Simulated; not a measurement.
Frontier orbitals of C2H4BNO (`BC(=O)N=C`).

Total charge 0; spin multiplicity 1. Geometry: relaxed with PBE0-D4/def2-TZVP. Basis def2-TZVPP.

Orbital energies of one run (eV). Highest occupied ones, from the top: -6.75, -7.01, -7.78, -8.79, -10.06, -10.77, -12.05, -12.69, -13.85, -14.38, -18.53, -24.48, -27.53, -177.47. Empty: -2.87, -1.86, 0.33, 0.62, 1.50, 1.70.

(1) Which functional gave them?
A. ωB97X-V
B. HSE06 (plane-wave form)
C. ωB97M-V
D. BLYP

Answers

(1) D. HOMO energies: BLYP -6.75, HSE06 -7.74, ωB97X-V -10.50, ωB97M-V -10.42 eV.

Wall times of runs on this molecule (9 atoms): PBE0-D4/def2-TZVPP single point, 2.6 s; PBE0-D4/def2-TZVP vibrational analysis, 1.9 min. They ran on 2 threads of Arm Neoverse V2. The hosts were shared, and the program was a development build.
